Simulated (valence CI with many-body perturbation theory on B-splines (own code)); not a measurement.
## Which ion has this spectrum?

A relativistic CI+MBPT calculation for an atom or ion with 15 electrons gives these levels (× 10³ cm⁻¹):

```tsv
J	Parity	E	g
3/2	odd	0.00	1.33
3/2	even	2284.3	0.77
5/2	even	3810.0	1.19
3/2	odd	6171.8	1.45
5/2	odd	6283.2	1.18
1/2	odd	6437.9	0.64
5/2	even	8013.3	1.44
3/2	even	8275.1	1.13
1/2	even	8321.1	1.94
5/2	even	8422.6	0.95
1/2	even	8460.7	0.26
3/2	even	8471.2	0.90
7/2	even	8541.1	1.00
5/2	even	8848.7	1.14
```

The energies are calculated, and their last digits are not significant.

(1) Which is it?
A. Ra73+
B. Th75+
C. Rn71+
D. Fr72+

Results:

(1) D. Fr72+, ground level (3s^2 3p1/2^2 3p3/2) J=3/2.

Time and hardware: the run behind this took 2.7 min of wall time on one thread of Arm Neoverse V2. The host was shared, so the time is rough.
